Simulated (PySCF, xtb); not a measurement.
Ga2(mu-H)2(Cl)4 (Cl₄Ga₂H₂), SMILES [Cl][GaH][Cl].[Cl][GaH][Cl] (of the two monomers; the molecule is their bridged dimer), neutral, multiplicity 1.

xtb with GFN2-xTB at its own geometry gives an orbital gap of 4.46 eV and a dipole moment of 0.01 D.

Coordinates come from a r2SCAN-D4/def2-SVP optimisation. The isomer is the one that the SMILES or the coordinates give; other isomers of the formula were not compared.

### Question
What does M06-2X/def2-TZVP (PySCF) give? (Estimate from the structure and the level; the computed values follow.)

### Answer
gap 9.05 eV (levels -10.60 and -1.55 eV), dipole 0.00 D.
